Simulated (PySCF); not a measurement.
## `OCc1ncc(Br)[n-]1`, [C₄H₄BrN₂O]-, charge -1

Molfile (atoms numbered from 1):
```
C4H4BrN2O
     RDKit          3D

 12 12  0  0  0  0  0  0  0  0999 V2000
   -2.4625    0.5074   -0.1479 O   0  0  0  0  0  0  0  0  0  0  0  0
   -1.6578   -0.6486   -0.0478 C   0  0  0  0  0  0  0  0  0  0  0  0
   -0.2173   -0.2588    0.0012 C   0  0  0  0  0  0  0  0  0  0  0  0
    0.1137    1.0399   -0.0509 N   0  0  0  0  0  0  0  0  0  0  0  0
    1.4685    1.0346    0.0141 C   0  0  0  0  0  0  0  0  0  0  0  0
    1.8599   -0.2761    0.1017 C   0  0  0  0  0  0  0  0  0  0  0  0
    3.6347   -0.9412    0.2217 Br  0  0  0  0  0  0  0  0  0  0  0  0
    0.8002   -1.1131    0.0945 N   0  0  0  0  0  0  0  0  0  0  0  0
   -1.8093    1.2324   -0.1541 H   0  0  0  0  0  0  0  0  0  0  0  0
   -1.8500   -1.3028   -0.9138 H   0  0  0  0  0  0  0  0  0  0  0  0
   -1.9358   -1.2088    0.8599 H   0  0  0  0  0  0  0  0  0  0  0  0
    2.0569    1.9344   -0.0048 H   0  0  0  0  0  0  0  0  0  0  0  0
  1  2  1  0
  2  3  1  0
  3  4  2  0
  4  5  1  0
  5  6  2  0
  6  7  1  0
  6  8  1  0
  8  3  1  0
  1  9  1  0
  2 10  1  0
  2 11  1  0
  5 12  1  0
M  CHG  1   8  -1
M  END
```

Method: PySCF, quadratic response CAM-B3LYP/def2-SVPD first hyperpolarisability, Taylor convention, gas phase. Geometry: GFN2-xTB.

The calculation is non-relativistic, which matters for the atoms heavier than Zn. For a gas-phase anion, states above the detachment energy (about 2.8 eV, taken as minus the energy of the highest occupied orbital) lie in the continuum and depend on the basis.

Task: Give the tensor of the static β(0;0,0) in the axes of these coordinates.

Result: In au, Taylor convention; rows are the first index (the induced dipole):
```
       xx     yy     zz     xy     xz     yz
x  -144.9  -71.8  -64.1  +89.0   -5.5   +3.3
y   +89.0  +32.9  +27.8  -71.8   +3.3   -2.3
z    -5.5   -2.3  -13.6   +3.3  -64.1  +27.8
```
Norm of βᵢ = ⅓ Σⱼ (βᵢⱼⱼ + βⱼᵢⱼ + βⱼⱼᵢ): 318.9 au, hyper-Rayleigh value 122.5 au.

Run time: the PySCF run behind this (12 atoms in its input) took 43 s (wall time) on one thread of Arm Neoverse V1, with a peak memory of 1 GiB. The host was shared with other jobs.
